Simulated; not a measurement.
Reactions of C3H7BSi (`B[SiH]1CC1=C`).

Program: an electronic-structure code. Geometries: PBE0-D4/def2-TZVP. ΔE: electronic, gas phase. CBS: MP2 limit from def2 TZ/QZ plus the TZ coupled-cluster correction, frozen cores. This one scheme is used for every species. For As, Se outer-core shells are correlated without core-valence functions, which leaves a few kJ/mol of doubt a bond. Scalar relativity is left out up to krypton. Each species was taken in one conformer, which may not be the lowest. Close contacts that the SMILES don't draw, and that count in the energies: H···B 1.36 Å in `B[As](C)[SiH3]`.

```json
{"reaction": "`B[SiH]1CC1=C` + `O=C[SeH]` → `B[Se]C=O` + `C=C1C[SiH2]1`", "MP2/CBS(def2) (eV)": "-1.09", "HF/CBS(def2) (eV)": "-1.05"}
{"reaction": "`B[SiH]1CC1=C` + `C[AsH][SiH3]` → `B[As](C)[SiH3]` + `C=C1C[SiH2]1`", "MP2/CBS(def2) (eV)": "-0.66", "HF/CBS(def2) (eV)": "0.13"}
{"reaction": "`B[SiH]1CC1=C` + `BNCC=C` → `BN(B)CC=C` + `C=C1C[SiH2]1`", "MP2/CBS(def2) (eV)": "-1.14", "HF/CBS(def2) (eV)": "-1.22"}
{"reaction": "`B[SiH]1CC1=C` + `COC(O)S` → `BSC(O)OC` + `C=C1C[SiH2]1`", "MP2/CBS(def2) (eV)": "-1.24", "HF/CBS(def2) (eV)": "-1.18"}
{"reaction": "`B[SiH]1CC1=C` + `CBF` → `BCBF` + `C=C1C[SiH2]1`", "MP2/CBS(def2) (eV)": "-0.23", "HF/CBS(def2) (eV)": "-0.33"}
```

Question: Give the CCSD(T)/CBS values in the same order. (Estimate.)

Answer: the program gave: -1.03, -0.50, -1.07, -1.18, -0.18 eV.

Largest T1 diagnostic: 0.016, for `B[SiH]1CC1=C`.

Wall times of runs on species here (5 to 15 atoms): PBE0-D4/def2-TZVP relaxation (12 runs), 11 to 52 s each on 2 to 4 threads, plus one NVIDIA H100 GPU for one of the runs; PBE0-D4/def2-TZVP vibrational analysis (8 runs), 48 s to 3.9 min each on 2 to 4 threads. They ran on various AMD EPYC, Arm Neoverse and Intel Xeon processors (where recorded). Some hosts and some GPUs were shared with other jobs. The program was a development build.
